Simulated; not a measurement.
CH7AlBNSi, SMILES `C[N]1B[SiH2][AlH]1` from Hartree–Fock to CCSD(T)

```xyz
12

C     1.897    0.008   -0.510
N     0.520   -0.058   -0.061
B    -0.543    0.625   -0.683
Si   -2.242    0.166    0.366
Al   -0.334   -0.924    1.313
H     1.989    0.653   -1.388
H     2.272   -0.986   -0.773
H     2.547    0.402    0.276
H    -0.360    1.320   -1.647
H    -2.909    1.277    1.101
H    -3.282   -0.633   -0.340
H     0.445   -1.851    2.346
```

The species carries charge 0 and has multiplicity 1. The structure was optimised at the PBE0-D4/def2-TZVP level. Frozen core, restricted reference. CBS rows extrapolate triple and quadruple zeta; past MP2 they add the triple-zeta difference.

```
     basis     HF (Eh)  MP2 corr.
  def2-SVP  -651.69379   -0.55075
def2-TZVPP  -652.01178   -0.67808
def2-QZVPP  -652.03305   -0.72368
```

Question: Estimate the CCSD correlation energy and the (T) correction in each basis where they were run (hartree).

Answer: 
```tsv
basis	CCSD corr.	(T)
def2-SVP	-0.61118	-0.02088
def2-TZVPP	-0.73179	-0.03172
CBS(def2)	-0.81118	as TZ
```

Wall times of runs on this molecule (12 atoms): PBE0-D4/def2-SVP single point, 1.3 s; CCSD(T)/def2-SVP single point, 4.4 s; PBE0-D4/def2-TZVP relaxation, 1.7 min; PBE0-D4/def2-TZVP vibrational analysis, 3 min. They ran on 4 threads of Arm Neoverse V1. The hosts were shared, and the program was a development build.
